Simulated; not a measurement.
Input and output for BMe2(OEt) (C4H11BO).

```yaml
crystal:
  periodic: [false, false, false]
  atoms:
    - {symbol: B, position_ang: [0.738930, 0.584128, 0.217454]}
    - {symbol: C, position_ang: [2.151330, 0.803729, 0.878152]}
    - {symbol: H, position_ang: [2.569448, 1.783188, 0.584916]}
    - {symbol: H, position_ang: [2.877901, 0.017469, 0.624949]}
    - {symbol: H, position_ang: [2.052118, 0.848398, 1.978077]}
    - {symbol: C, position_ang: [-0.436766, 1.634307, 0.385005]}
    - {symbol: H, position_ang: [-1.392647, 1.166655, 0.678313]}
    - {symbol: H, position_ang: [-0.632278, 2.146730, -0.575967]}
    - {symbol: H, position_ang: [-0.199516, 2.415768, 1.122840]}
    - {symbol: O, position_ang: [0.590551, -0.551339, -0.524401]}
    - {symbol: C, position_ang: [-0.617411, -0.929060, -1.169895]}
    - {symbol: C, position_ang: [-1.385156, -1.930824, -0.330335]}
    - {symbol: H, position_ang: [-1.239657, -0.043085, -1.388460]}
    - {symbol: H, position_ang: [-0.335019, -1.379006, -2.136783]}
    - {symbol: H, position_ang: [-2.284672, -2.276727, -0.863326]}
    - {symbol: H, position_ang: [-0.755700, -2.805594, -0.106320]}
    - {symbol: H, position_ang: [-1.701456, -1.484735, 0.625793]}
basis:
  gaussian: {orbitals: "6-31++G**", nuclear_model: gaussian}
magnetization: {spin_polarized: true, initial_magnetization: 0}
hamiltonian: {xc: {name: B3LYP5}}
scf: {omitted_lower_state_checks: [starts]}
output: {forces: true}
```

```sh
$ dft run in.yaml --threads 4 --pin off --events-out ev --progress --plain --max-ram 4787MiB
```

It prints (some lines left out):

```
Functional definition: B3LYP5
1632 factors; integrals over basis functions are off by at most 1.1e-3 eV
mean field evaluation 1: about -7028.7574 eV, gradient 6.6e1 eV
mean field evaluation 2: about -7014.4983 eV, gradient 8.3e1 eV
mean field evaluation 4: about -7048.5276 eV, gradient 6.1e0 eV
mean field evaluation 8: about -7048.8785 eV, gradient 2.3e-1 eV
mean field evaluation 16: about -7048.8788 eV, gradient 5.0e-5 eV
mean field -7048.87878121 eV, -259.0415173079 hartree, gradient 5.0e-5 eV, S^2 0.000000; 0 other end points of the search recorded, 0 dependent functions left out
reference -7048.87917852 eV, -259.0415319086 hartree; 24, 24 occupied and 156, 156 virtual orbitals, 1632 factors
Total energy: -7048.87917852 eV, -259.0415319086 hartree
Atom 0 at     0.738930     0.584128     0.217454 Å, force     0.042248     0.045639     0.011778 eV/Å
Atom 1 at     2.151330     0.803729     0.878152 Å, force     0.211155     0.065077     0.138181 eV/Å
Atom 2 at     2.569448     1.783188     0.584916 Å, force    -0.034761    -0.161256     0.040368 eV/Å
Atom 3 at     2.877901     0.017469     0.624949 Å, force    -0.110319     0.144993     0.049666 eV/Å
Atom 4 at     2.052118     0.848398     1.978077 Å, force     0.040576    -0.022366    -0.166543 eV/Å
Atom 5 at    -0.436766     1.634307     0.385005 Å, force    -0.219926     0.192762     0.001450 eV/Å
Atom 6 at    -1.392647     1.166655     0.678313 Å, force     0.166532     0.119121    -0.025631 eV/Å
Atom 7 at    -0.632278     2.146730    -0.575967 Å, force     0.029175    -0.061248     0.179659 eV/Å
Atom 8 at    -0.199516     2.415768     1.122840 Å, force    -0.055446    -0.139792    -0.125090 eV/Å
Atom 9 at     0.590551    -0.551339    -0.524401 Å, force     0.205273    -0.003664     0.048278 eV/Å
Atom 10 at    -0.617411    -0.929060    -1.169895 Å, force    -0.261292     0.101992    -0.516105 eV/Å
Atom 11 at    -1.385156    -1.930824    -0.330335 Å, force    -0.180382    -0.282103     0.243337 eV/Å
Atom 12 at    -1.239657    -0.043085    -1.388460 Å, force     0.139138    -0.199951     0.043276 eV/Å
Atom 13 at    -0.335019    -1.379006    -2.136783 Å, force    -0.027051     0.094735     0.201121 eV/Å
Atom 14 at    -2.284672    -2.276727    -0.863326 Å, force     0.138288     0.057618     0.078468 eV/Å
Atom 15 at    -0.755700    -2.805594    -0.106320 Å, force    -0.121837     0.139854    -0.038430 eV/Å
Atom 16 at    -1.701456    -1.484735     0.625793 Å, force     0.038627    -0.091410    -0.163784 eV/Å
Dipole moment:    -0.302534     0.002112    -0.081247 e Å
Checks for a lower state left out: starts
```

It took 6.5 s on 4 threads of Arm Neoverse V2 on a shared host.

The 6-31G sets use Cartesian d functions.
